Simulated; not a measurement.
Consider the formal exchange of groups at the Al–C bond: `[CH3][AlH2]` + `CC(F)OC=N` → `N=C[O][AlH2]` + `CC(C)F`.

Computed with an electronic-structure code on PBE0-D4/def2-TZVP structures; ΔE is electronic, products minus reactants. CBS: MP2 limit from def2 TZ/QZ plus the TZ coupled-cluster correction, frozen cores. This one scheme is used for every species. Functionals use def2-TZVPP. One conformer a species, not always the lowest.

`[CH3][AlH2]`:

```xyz
7

C    -0.556    0.037   -0.700
Al    0.672   -0.067    0.811
H    -1.082   -0.904   -0.880
H    -1.325    0.793   -0.496
H    -0.058    0.340   -1.625
H     0.395   -1.071    2.013
H     1.953    0.872    0.878
```

`CC(F)OC=N`:

Z-matrix (Å, degrees):
```
C
C 1 1.499
H 1 1.091 2 109.9
H 1 1.091 2 110.0 3 120.2
H 1 1.090 2 109.5 3 -120.0
F 2 1.373 1 109.6 3 61.3
O 2 1.404 1 108.3 3 -56.4
H 2 1.092 1 114.2 3 -178.8
C 7 1.346 2 117.4 1 -158.3
N 9 1.255 7 123.8 2 2.2
H 9 1.092 7 108.9 2 -178.3
H 10 1.014 9 110.7 7 179.0
```

`N=C[O][AlH2]`:

Z-matrix (Å, degrees):
```
C
O 1 1.340
N 1 1.258 2 128.6
H 1 1.091 2 112.1 3 178.7
Al 2 1.708 1 137.3 3 39.8
H 3 1.021 1 111.9 2 -0.8
H 5 1.578 2 118.5 1 5.2
H 5 1.572 2 114.8 1 -175.4
```

`CC(C)F`:

Cartesian coordinates in Å:
```
C -0.539 0.966 0.659
C -0.313 0.010 -0.485
C 0.755 -1.020 -0.218
F 0.064 0.751 -1.606
H -1.287 1.714 0.392
H -0.892 0.425 1.541
H 0.391 1.477 0.916
H -1.254 -0.485 -0.754
H 1.701 -0.531 0.029
H 0.907 -1.651 -1.095
H 0.466 -1.657 0.621
```

Question: Is it downhill or uphill in electronic energy at CCSD(T)/CBS, and by how much? (Estimate.)

Answer: the program gave: Downhill: ΔE = -34.5 kcal/mol.

Question: What do these levels give: PBE-D4, PBE0-D4, CCSD/def2-TZVPP, CCSD(T)/def2-TZVPP, MP2/def2-QZVPP, HF/CBS(def2)? (An estimate is asked.)

Answer: the program gave: PBE-D4 -31.4, PBE0-D4 -31.9, CCSD/def2-TZVPP -34.4, CCSD(T)/def2-TZVPP -33.9, MP2/def2-QZVPP -35.4, HF/CBS(def2) -35.8 kcal/mol.

Largest T1 diagnostic among the species: 0.015.

Wall times of runs on species here (7 to 12 atoms): PBE-D4/def2-TZVPP single point (4 runs), 1.3 to 2.8 s each on 2 to 4 threads; PBE0-D4/def2-TZVPP single point (4 runs), 1.2 to 2.9 s each on 2 to 4 threads; MP2/def2-QZVPP single point (3 runs), 16 to 37 s each on 2 to 4 threads; CCSD(T)/def2-TZVPP single point (4 runs), 6 s to 5.1 min each on 2 to 4 threads; PBE0-D4/def2-TZVP vibrational analysis (3 runs), 36 s to 2 min each on 2 threads; CCSD(T)/def2-QZVPP single point, 6.2 min on 2 threads. The processor was Arm Neoverse V1 (where recorded). Some hosts were shared, so the times are rough. The program was a development build.
